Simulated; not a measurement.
`CC(N)BF` + `N[AsH2]` → `FB[AsH2]` + `CC(N)N`  (formal exchange of groups at a B–C bond)

Gas-phase electronic energies from the program, PBE0-D4/def2-TZVP geometries. CCSD(T)/CBS is the MP2 limit (def2-TZVPP, def2-QZVPP) plus CCSD(T) − MP2 in def2-TZVPP, frozen cores. Functionals use def2-TZVPP. For As outer-core shells are correlated without core-valence functions, which leaves a few kJ/mol of doubt a bond. Scalar relativity is left out up to krypton. One conformer a species, not always the lowest.

**Question.** Is it downhill or uphill in electronic energy at CCSD(T)/CBS, and by how much? (An estimate is asked.)

**Answer.** The calculation gave: Downhill: ΔE = -7.3 kJ/mol.

**Question.** What do these levels give: r2SCAN-D4, ωB97X-V, ωB97M-V, B2PLYP, r2SCAN, PBE0, HF/def2-TZVPP, CCSD/def2-TZVPP, CCSD(T)/def2-TZVPP, HF/def2-QZVPP, SCS-MP2/def2-QZVPP, MP2/CBS(def2)? (Best estimate.)

**Answer.** The calculation gave: r2SCAN-D4 -8.4, ωB97X-V -2.9, ωB97M-V -1.0, B2PLYP -2.5, r2SCAN -8.5, PBE0 -8.3, HF/def2-TZVPP 1.4, CCSD/def2-TZVPP -5.2, CCSD(T)/def2-TZVPP -6.7, HF/def2-QZVPP 2.7, SCS-MP2/def2-QZVPP -1.7, MP2/CBS(def2) -6.1 kJ/mol.

Largest T1 diagnostic among the species: 0.013.

In def2-TZVPP, CCSD(T) changes the Hartree–Fock value by −8.2 kJ/mol (the triples alone add −1.5 kJ/mol) and MP2 changes it by −6.9 kJ/mol.

Wall times of runs on species here (6 to 12 atoms): PBE0-D4/def2-TZVPP single point (4 runs), 1.3 to 3.9 s each; CCSD(T)/def2-TZVPP single point (4 runs), 14 s to 4.6 min each. They ran on 2 to 4 threads of various Arm Neoverse and Intel Xeon processors. The hosts were shared, so the times are rough. The program was a development build.
